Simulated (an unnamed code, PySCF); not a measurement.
Al(H)2(Me)(AsH3) (CH8AlAs), SMILES [AsH3].[AlH2][CH3] (of its parts, which are bonded in the computed structure), neutral, multiplicity 1. Atoms are numbered in the order given.

```xyz
11

Al     0.7820    -1.3830     0.0000
H      1.6027    -1.2326     1.3707
H      1.6027    -1.2326    -1.3707
C     -0.9307    -2.3644     0.0000
H     -0.7328    -3.4509     0.0000
H     -1.5443    -2.1572    -0.8923
H     -1.5443    -2.1572     0.8923
As    -0.0910     1.1177     0.0000
H     -0.9450     1.6396     1.1331
H     -0.9450     1.6396    -1.1331
H      0.9273     2.2332     0.0000
```

Geometry optimised at PBE0-D3(BJ)/def2-SVP.

Vertical ionisation energy (IE) and electron affinity (EA) in eV. Rows of orbital energies are one-electron estimates. Where ΔSCF, EOM or ADC give a negative EA the extra electron is unbound and the value depends on the basis.

```csv
level,IE,EA
"−ε(HOMO), −ε(LUMO), B3LYP/def2-TZVP (PySCF)",7.31,0.52
"−ε(HOMO), −ε(LUMO), PBE/def2-TZVP (PySCF)",6.27,1.12
"ΔSCF, PBE0/def2-SVPD (unnamed code), final states of multiplicity 2 and 2",9.52,-0.96
"ΔSCF, PBE/def2-SVPD (unnamed code), final states of multiplicity 2 and 2",___,___
```

Complete the blanks. (An estimate is asked for; the answer gives what the named calculation found.)


- ΔSCF, PBE/def2-SVPD (unnamed code), final states of multiplicity 2 and 2, IE: 9.26
- ΔSCF, PBE/def2-SVPD (unnamed code), final states of multiplicity 2 and 2, EA: -0.78

What vertical singlet–triplet gap does ΔSCF give with PBE0/def2-SVPD (unnamed code) and with PBE/def2-SVPD (unnamed code)? (An estimate is asked for; the answer gives what the named calculation found.)

6.00 and 5.51 eV (triplet above singlet where positive).
